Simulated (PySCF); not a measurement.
## Unknown compound

An unknown has the formula C$_{7}$H$_{13}$NOSi. Its calculated NMR data are:

¹H NMR (400 MHz, computed): δ 8.25 (s, 1H), 4.30 (s, 3H), 3.59 (s, 3H), 3.04 (m, 1H), 2.41 (s, 3H), 1.53 (m, 1H), 0.99 (m, 1H).

¹³C{¹H} NMR (computed): δ 218.3 (C), 172.1 (CH), 50.7 (CH3), 37.2 (CH2), 36.5 (CH), 32.9 (CH3), 24.0 (C).

How the numbers were obtained: GFN2-xTB geometry, GIAO PBE0/pcSseg-1 shieldings, in PySCF 2.14.0 with density-fitted response routines (no solvent, non-relativistic, a single conformation, equivalent nuclei averaged).

δ = σ(ref) − σ, references computed at the same level: TMS for ¹H (σ = 31.72 ppm) and ¹³C (σ = 186.93 ppm).

Question: Which candidate is it?
A. C[SiH2]c1ccc(N(C)C)o1
B. CC(C)(C)O[SiH2]/C=C\C#N
C. C/N=C/[C@@]1([SiH3])C[C@@H]1C(C)=O

Answer: C. 

- Rings plus π bonds: 3 (1 ring in the answer).
- 7 carbon signals for 7 carbons: no two carbons are equivalent.
- Carbon types of the structure: 2 × C, 2 × CH, 1 × CH2, 2 × CH3, leaving 3 H on heteroatoms.
- δC 218.3: ketone carbonyl carbon; the double bond to the heteroatom, with no lone-pair donor beside it, deshields it most.
- δC 172.1: C=N carbon.
- δC 50.7: methyl carbon bonded to N; the inductive effect lowers its shielding.
- δC 37.2, 36.5, 24.0: three-membered-ring carbon.
- δH 2.41: hydrogen on a methyl carbon α to a carbonyl; α to C=O.

The others: CC(C)(C)O[SiH2]/C=C\C#N would give 5 carbon signals, not 7; C[SiH2]c1ccc(N(C)C)o1 would give 6 carbon signals, not 7.

Shifts are as computed. Against solution values, carbons near 30 ppm lie about +3 ppm off and those near 130 ppm about +5 ppm. Of 1309 compounds with measured shifts, 239 miss one by over three times the rms of a fit or turn the order of signals round; such compounds aren't used in these exercises. No couplings were computed; multiplicities are counted from neighbouring protons, with m where these are inequivalent, close in shift, in a saturated or five-membered ring or joined by F or P, and br s for small geminal =CH2 splittings.

Cost: 3 timed runs behind this (PBE0/pcSseg-1 NMR shielding; inputs of 23 atoms) took 52 s to 3.2 min of wall time each, on one thread of various Arm Neoverse and Intel Xeon processors. The hosts were shared with other jobs, which can slow a run.
